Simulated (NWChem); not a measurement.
# AlH3OCl2; SMILES of its parts O.[Cl][AlH][Cl]

```xyz
7

Al    -0.1721    -0.6863     0.0000
H     -0.2656    -2.2539     0.0000
Cl     0.3916     0.3100     1.8074
Cl     0.3916     0.3100    -1.8074
O     -2.0176     0.0445     0.0000
H     -2.1166     0.6128     0.7817
H     -2.1166     0.6128    -0.7817
```
Atoms are numbered in this order, from 1.

STO-3G and 3-21G are far too small for this property and stand as cheap habits. Coordinates come from a PBE0/def2-SVP optimisation.

Give the principal values of the shielding tensors (ppm) of Al1, Cl3, O5 from Hartree-Fock/STO-3G, GIAO (NWChem), with their diamagnetic and paramagnetic parts as GIAO splits them.


```tsv
atom	σ11	σ22	σ33	isotropic	diamagnetic	paramagnetic
Al1	493.6	500.5	540.9	511.7	779.5	-267.8
Cl3	1115.5	1220.4	1296.8	1210.9	1131.5	79.4
O5	350.6	380.3	421.8	384.2	375.4	8.8
```
